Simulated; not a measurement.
Species: the actinium ion Ac+. Configuration: [Rn] 7s2.

Method: Dirac Kohn-Sham, PBE, spin-unpolarised, spherical densities, finite nucleus; Fermi nuclear charge, rms radius 5.6697 fm; computed with a radial shooting solver on a logarithmic mesh with Libxc functionals.

Energy parts (Ry):
part                        energy
total                  -51546.5500
kinetic                 62003.7723
electron-nucleus      -131977.4950
Hartree                 19327.4577
exchange-correlation     -900.2850

Orbitals (lengths in bohr, moments of r in powers of bohr; r(90%) holds 90 % of the orbital's charge):
1s1/2: occ. 2; eigenvalue (Ry) -7847.012; r(90%) 0.0265
2s1/2: occ. 2; eigenvalue (Ry) -1447.638; r(90%) 0.0938
2p1/2: occ. 2; eigenvalue (Ry) -1395.539; r(90%) 0.0815
2p3/2: occ. 4; eigenvalue (Ry) -1156.708; r(90%) 0.0945
3s1/2: occ. 2; eigenvalue (Ry) -361.3176; r(90%) 0.228
3p1/2: occ. 2; eigenvalue (Ry) -337.4024; r(90%) 0.220
3p3/2: occ. 4; eigenvalue (Ry) -282.8704; r(90%) 0.244
3d3/2: occ. 4; eigenvalue (Ry) -244.1114; r(90%) 0.219
3d5/2: occ. 6; eigenvalue (Ry) -232.8589; r(90%) 0.226
4s1/2: occ. 2; eigenvalue (Ry) -90.14273; r(90%) 0.484
4p1/2: occ. 2; eigenvalue (Ry) -79.43237; r(90%) 0.488
4p3/2: occ. 4; eigenvalue (Ry) -65.46433; r(90%) 0.538
4d3/2: occ. 4; eigenvalue (Ry) -48.15804; r(90%) 0.550
4d5/2: occ. 6; eigenvalue (Ry) -45.56794; r(90%) 0.566
4f5/2: occ. 6; eigenvalue (Ry) -22.89195; r(90%) 0.587
4f7/2: occ. 8; eigenvalue (Ry) -22.23962; r(90%) 0.595
5s1/2: occ. 2; eigenvalue (Ry) -19.72388; r(90%) 1.01
5p1/2: occ. 2; eigenvalue (Ry) -15.68682; r(90%) 1.07
5p3/2: occ. 4; eigenvalue (Ry) -12.55493; r(90%) 1.18
5d3/2: occ. 4; eigenvalue (Ry) -6.65152; r(90%) 1.38
5d5/2: occ. 6; eigenvalue (Ry) -6.19797; r(90%) 1.43
6s1/2: occ. 2; eigenvalue (Ry) -3.47984; r(90%) 2.27
6p1/2: occ. 2; eigenvalue (Ry) -2.35510; r(90%) 2.58
6p3/2: occ. 4; eigenvalue (Ry) -1.85360; r(90%) 2.92
7s1/2: occ. 2; eigenvalue (Ry) -0.68006; r(90%) 5.63

The highest occupied level is 7s1/2 at -9.253 eV. For comparison, the ionisation energy in NIST's Atomic Spectra Database is 11.75 eV (semi-empirical). In exact Kohn-Sham theory the highest level is minus the ionisation energy, but local and semilocal functionals leave it too shallow, through self-interaction and a potential that decays too fast; potentials with the right tail come closer.

The run behind this took 0.17 s of wall time on one thread (processor not recorded).
